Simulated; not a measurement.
Total energies of Cu(CO)Cl (CuCClO) from the program at PBE0-D4/def2-TZVP, gas phase (1 Eh = 27.2114 eV = 2625.5 kJ/mol). The reference geometry is relaxed at r2SCAN-D4/def2-TZVP.

```xyz
4

Cu    0.621    0.118    0.169
C    -1.061   -0.201   -0.288
O    -2.138   -0.405   -0.580
Cl    2.578    0.488    0.700
```

```
                 state                        geometry  energy (Eh)
      charge 0 singlet                       reference  -2213.66901
      charge 1 doublet                       reference  -2213.29359
      charge 1 doublet  relaxed at r2SCAN-D4/def2-TZVP  -2213.30237
free Cu atom (doublet)                               –  -1640.24417
 free C atom (triplet)                               –    -37.80537
 free O atom (triplet)                               –    -75.01860
free Cl atom (doublet)                               –   -459.99739
```

Problem. Work out the vertical ionisation energy to the doublet.

Solution. E(charge 1 doublet) − E(charge 0 singlet) = -2213.29359 − (-2213.66901) = 0.37542 Eh = 10.22 eV. For comparison, −ε of the highest occupied level is 7.88 eV at this level, 2.34 eV less.

Problem. How much does the charge 1 doublet relax, and what is the adiabatic ionisation energy?

Solution. Relaxation: -2213.29359 − (-2213.30237) = 0.00878 Eh = 0.24 eV. Adiabatic ionisation energy: 0.36664 Eh = 9.98 eV, without zero-point energy. 

Problem. What is the binding energy per atom against free atoms?

Solution. Atoms: 1 × (-1640.24417) + 1 × (-37.80537) + 1 × (-75.01860) + 1 × (-459.99739) = -2213.06553 Eh. Binding: -2213.06553 − (-2213.66901) = 0.60348 Eh = 16.42 eV, or 4.11 eV for each of 4 atoms (no zero-point energy, no counterpoise term).

Run times: 3 timed runs behind this (PBE0-D4/def2-TZVP single point; inputs of 4 atoms) needed 2 to 12 s of wall time each, on 4 threads of Arm Neoverse V2. Launch command: `dft run in.yaml --threads 4 --pin off --events-out ev --progress --plain --max-ram 3916MiB`. The hosts were shared with other jobs. The program was a development build.
